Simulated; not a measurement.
The first iterations of a band of F$_{4}$H$_{3}$HfN (9 atoms, charge 0, multiplicity 1).

All numbers below come from RKS revPBE-D4/def2-SVP.

* movable images: 7
* climbing image: yes
* spring: 5.0 eV/Å²
* optimiser: quadratic models (default)
* start path: through a guess of the saddle point
* force threshold: 0.05 eV/Å
* iteration limit: 60
* end points: relaxed

Image 0:

```xyz
9
Properties=species:S:1:pos:R:3
Hf -0.158 -0.011 -1.116
N 0.188 0.013 1.324
F -0.429 -0.030 -3.031
F -1.506 -1.297 -0.567
F -0.520 1.859 -0.737
H 0.992 0.592 1.606
F 1.694 -0.585 -1.027
H 0.364 -0.926 1.710
H -0.624 0.384 1.837
```

Image 8:

```xyz
9
Properties=species:S:1:pos:R:3
Hf -0.241 0.478 -0.995
N 0.287 -0.570 1.187
F 0.019 -1.362 -1.557
F -1.872 0.881 -0.022
F -0.653 1.296 -2.699
H 1.123 -0.159 1.627
F 1.347 1.485 -0.510
H 0.469 -1.581 1.103
H -0.480 -0.468 1.866
```

| iteration | highest image above the first end (eV) | largest band force component (eV/Å) |
| --- | --- | --- |
| 1 | 2.816 | 10.030 |
| 2 | 1.658 | 1.954 |
| 3 | 1.479 | 2.683 |
| 4 | 1.204 | 1.409 |
| 5 | 0.945 | 1.397 |

Does the band converge within its limit, and where does its top end?

The run converged. It ended after 15 iterations with the highest image 0.276 eV above the first end. Beside the main top the profile has a ripple of under 15 meV (maxima at images 4, 7), which may be a very shallow well or noise. A vibrational analysis at the climbing image gives one clearly imaginary mode, 62i cm⁻¹: a first-order saddle point.

Run time: 4.3 min on 2 threads of Intel(R) Xeon(R) Platinum 8488C (Sapphire Rapids) (shared host), peak memory 0.18 GiB.
